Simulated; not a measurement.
Isolated molecules relaxed with PBE0-D4/def2-TZVP; ΔE leaves out vibrations. CCSD(T)/CBS adds triple-zeta CCSD(T) − MP2 to the extrapolated MP2 energy (def2 sets, frozen cores). DFT in def2-TZVPP. B3LYP here is the variant with VWN-RPA as its local correlation; programs differ in this. One conformer a species, not always the lowest.

`OCNBF` + `O[SiH2]O[SiH2]F` → `O[SiH2]OBF` + `OCN[SiH2]F`  (redistribution)

```
         level  ΔE (kJ/mol)
       PBE0-D4         35.3
       ωB97X-V         35.4
       ωB97M-V         35.2
         B3LYP         38.5
 HF/def2-QZVPP         44.0
  HF/CBS(def2)         44.1
 MP2/CBS(def2)         38.4
CCSD/CBS(def2)         39.5
```

**Question.** What does CCSD(T)/CBS give? (An estimate is asked.)

**Answer.** Computed: +38.0 kJ/mol. The listed levels differ from it by -2.7, -2.6, -2.8, 0.5, 6.0, 6.1, 0.4, 1.5 kJ/mol.

Largest T1 diagnostic among the species: 0.013.

In def2-TZVPP, CCSD(T) changes the Hartree–Fock value by −5.7 kJ/mol (the triples alone add −1.5 kJ/mol) and MP2 changes it by −5.4 kJ/mol.

CCSD(T)/CBS has its own doubt, a few kJ/mol and more with outer-core shells, so smaller differences from it don't rank the levels.

Wall times of runs on species here (9 to 11 atoms): PBE0-D4/def2-TZVPP single point (4 runs), 1.4 to 3.6 s each; CCSD(T)/def2-TZVPP single point (4 runs), 72 s to 2.9 min each. They ran on 2 to 4 threads of Arm Neoverse V1 or Arm Neoverse V2. The hosts were shared, and the program was a development build.
